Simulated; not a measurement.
All-electron atom: the thulium ion Tm8+ in [Xe] 4f7 (not the ground configuration). All-electron calculation, scalar-relativistic Kohn-Sham, PBE, spin-polarised, spherical densities, finite nucleus; open shells are filled with parallel spins first (spin-orbit coupling, left out, can overturn this in heavy ions); Fermi nuclear charge, rms radius 5.2256 fm. Program: a radial shooting solver on a logarithmic mesh with Libxc functionals.

Normalised radial functions P(r) = r R(r), r in bohr:

| r | 4d up | 5p down |
|---|---|---|
| 0.001097 | 0.0000 | 0.0018 |
| 0.00144 | 0.0000 | 0.0029 |
| 0.00189 | 0.0001 | 0.0045 |
| 0.002481 | 0.0002 | 0.0071 |
| 0.003256 | 0.0003 | 0.0113 |
| 0.004274 | 0.0007 | 0.0177 |
| 0.00561 | 0.0014 | 0.0277 |
| 0.007306 | 0.0030 | 0.0422 |
| 0.009589 | 0.0061 | 0.0642 |
| 0.01259 | 0.0125 | 0.0953 |
| 0.01652 | 0.0252 | 0.1370 |
| 0.02169 | 0.0496 | 0.1877 |
| 0.02846 | 0.0944 | 0.2406 |
| 0.03736 | 0.1722 | 0.2786 |
| 0.04904 | 0.2966 | 0.2735 |
| 0.06437 | 0.4732 | 0.1915 |
| 0.08449 | 0.6811 | 0.0152 |
| 0.1109 | 0.8484 | -0.2181 |
| 0.1456 | 0.8455 | -0.3898 |
| 0.1911 | 0.5318 | -0.3377 |
| 0.2508 | -0.1201 | 0.0018 |
| 0.3292 | -0.9045 | 0.4393 |
| 0.4321 | -1.4364 | 0.5874 |
| 0.5626 | -1.4472 | 0.2225 |
| 0.7385 | -1.0261 | -0.4778 |
| 0.9694 | -0.5113 | -1.0111 |
| 1.272 | -0.1711 | -1.0344 |
| 1.67 | -0.0350 | -0.6514 |
| 2.192 | -0.0039 | -0.2527 |
| 2.877 | -0.0002 | -0.0548 |
| 3.777 | 0.0000 | -0.0057 |

4d up: eigenvalue -339.02 eV, 1 radial node at r = 0.240 bohr, <r> = 0.552 bohr, 90 % of the charge inside 0.823 bohr. 5p down: eigenvalue -147.57 eV, 3 radial nodes at r = 0.0861, 0.251, 0.617 bohr, <r> = 1.21 bohr, 90 % of the charge inside 1.72 bohr.

Run time: the run behind this took 0.26 s (wall time) on one thread (processor not recorded).
